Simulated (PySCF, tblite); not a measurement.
Isomers of C6H5O2 (doublet state), one GFN2-xTB conformer each. Single-point energies are computed at B3LYP/pcH-1 (PySCF, gas phase, no added dispersion term), electronic only. GFN2-xTB treats the open shell by occupation alone, and not every SCF solution was tested for stability.

```
                SMILES  GFN2-xTB relative energy (kcal/mol)
     O=C(O)[C]1C=CC=C1                                  0.0
CC(=O)[C@@H]1[C]=C1C=O                                 92.0
```

Conformers: `[O:1]=[C:2]([OH:3])[C:4]1[CH:5]=[CH:6][CH:7]=[CH:8]1` (doublet state) with O1–C2–O3–H 0°, O1–C2–C4–C5 180°; `[CH3:1][C:2](=[O:3])[C@@H:4]1[C:5]=[C:6]1[CH:7]=[O:8]` (doublet state) with C1–C2–C4–C5 29°, C5–C6–C7–O8 -172°.

Q: What does B3LYP/pcH-1 give for the same structures?

A: 
| SMILES | B3LYP/pcH-1 E (Eh) | B3LYP/pcH-1 (kcal/mol) | GFN2-xTB (kcal/mol) | point group |
| --- | --- | --- | --- | --- |
| O=C(O)[C]1C=CC=C1 | -382.07164 | 0.0 | 0.0 | Cs |
| CC(=O)[C@@H]1[C]=C1C=O | -381.93273 | 87.2 | 92.0 | C1 |

Both levels put the same isomer lowest. As drawn, the lower has an O–H bond, which the higher lacks; the higher has a three-membered ring, which the lower lacks.

Q: What happens when harmonic zero-point energies from GFN2-xTB frequencies are added?

A: 
```json
{"SMILES": "O=C(O)[C]1C=CC=C1", "ZPE (kcal/mol)": "56.4", "electronic (kcal/mol)": "0.0", "with ZPE (kcal/mol)": "0.0"}
{"SMILES": "CC(=O)[C@@H]1[C]=C1C=O", "ZPE (kcal/mol)": "55.1", "electronic (kcal/mol)": "87.2", "with ZPE (kcal/mol)": "85.8"}
```

The zero-point energies span 1.3 kcal/mol. The order is unchanged.

Wall time of the runs with 13 atoms in the input: PySCF (2 runs), 58 to 64 s each. They ran on one thread of Arm Neoverse V1 or Arm Neoverse V2. Each time covers all that its run computed. The hosts were shared with other jobs.
